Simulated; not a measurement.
Isolated molecules relaxed with PBE0-D4/def2-TZVP; ΔE leaves out vibrations. CBS: MP2 limit from def2 TZ/QZ plus the TZ coupled-cluster correction, frozen cores. Functionals use def2-TZVPP. B3LYP here is the variant with VWN-RPA as its local correlation; programs differ in this. For As outer-core shells are correlated without core-valence functions, which leaves a few kJ/mol of doubt a bond. Scalar relativity is left out up to krypton. One conformer a species, not always the lowest.

Consider the ligand exchange at the Si–O bond: `[SiH3]O[AsH2]` + `CCB(O)S` → `CCB(S)O[SiH3]` + `O[AsH2]`.

`[SiH3]O[AsH2]`:

Cartesian coordinates in Å:
```
Si -0.961 -0.714 -0.580
O -0.119 0.550 0.047
As 1.510 0.454 0.801
H -1.198 -1.765 0.447
H -0.231 -1.336 -1.719
H -2.258 -0.173 -1.053
H 2.091 1.654 0.052
H 1.166 1.330 2.005
```

`CCB(O)S`:

```xyz
12

C    -1.135    0.592   -1.032
C    -0.504    0.327    0.330
B     0.843   -0.479    0.295
O     1.347   -0.884   -0.900
S     1.769   -0.900    1.815
H    -0.462    1.162   -1.676
H    -2.067    1.154   -0.938
H    -1.358   -0.342   -1.552
H    -0.321    1.274    0.855
H    -1.207   -0.213    0.977
H     2.173   -1.372   -0.851
H     0.922   -0.320    2.678
```

`CCB(S)O[SiH3]`:

Z-matrix (Å, degrees):
```
C
C 1 1.523
H 1 1.092 2 111.6
H 1 1.092 2 111.3 3 120.4
H 1 1.092 2 111.2 3 -120.4
B 2 1.572 1 115.0 3 -179.9
H 2 1.098 1 110.3 3 -57.4
H 2 1.098 1 110.4 3 57.4
O 6 1.356 2 120.2 1 0.7
S 6 1.829 2 121.5 1 -179.4
Si 9 1.648 6 139.2 2 179.5
H 10 1.342 6 95.8 2 -0.1
H 11 1.485 9 111.0 6 3.0
H 11 1.482 9 108.0 6 -117.7
H 11 1.482 9 107.8 6 123.5
```

`O[AsH2]`:

Cartesian coordinates in Å:
```
O 0.748 0.418 -0.707
As -0.536 -0.511 0.149
H 0.857 0.031 -1.579
H 0.223 -0.649 1.467
H -1.291 0.710 0.671
```

Q: Is it downhill or uphill in electronic energy at CCSD(T)/CBS, and by how much? (An estimate is asked.)

A: the program gave: Uphill: ΔE = +6.0 kJ/mol.

Q: What do these levels give: r2SCAN-D4, ωB97M-V, r2SCAN, B3LYP, MP2/def2-TZVPP, SCS-MP2/def2-TZVPP, HF/def2-QZVPP, MP2/def2-QZVPP, SCS-MP2/def2-QZVPP, HF/CBS(def2), MP2/CBS(def2), CCSD/CBS(def2)? (Best estimate.)

A: Computed: r2SCAN-D4 6.5, ωB97M-V 7.3, r2SCAN 7.6, B3LYP 8.2, MP2/def2-TZVPP 7.7, SCS-MP2/def2-TZVPP 7.9, HF/def2-QZVPP 8.4, MP2/def2-QZVPP 6.9, SCS-MP2/def2-QZVPP 7.2, HF/CBS(def2) 8.4, MP2/CBS(def2) 6.4, CCSD/CBS(def2) 6.3 kJ/mol.

Largest T1 diagnostic among the species: 0.012.

The D4 term adds −3.3 kJ/mol with B3LYP and −2.2 kJ/mol with PBE0; it sums over pairs of atoms, weighted by their polarisabilities, and B3LYP, whose exchange is more repulsive, gets the larger term.

Wall times of runs on species here (5 to 15 atoms): PBE0-D4/def2-TZVPP single point (4 runs), 1.1 to 3.5 s each on 2 to 4 threads, plus one NVIDIA H100 GPU for one of the runs; r2SCAN-D4/def2-TZVPP single point (4 runs), 2.2 to 6 s each on 2 to 4 threads, plus one NVIDIA H100 GPU for one of the runs; B97M-V/def2-TZVPP single point (3 runs), 3.9 to 12 s each on 2 to 4 threads; MP2/def2-QZVPP single point (4 runs), 4 to 26 s each on 2 to 4 threads, plus one NVIDIA H100 GPU for one of the runs; CCSD(T)/def2-TZVPP single point (4 runs), 6 s to 3.1 min each on 2 to 4 threads, plus one NVIDIA H100 GPU for one of the runs; PBE0-D4/def2-TZVP vibrational analysis (3 runs), 28 s to 3 min each on 2 to 4 threads. They ran on AMD EPYC 7R13 or Arm Neoverse V1. The hosts and some GPUs were shared, so the times are rough. The program was a development build.
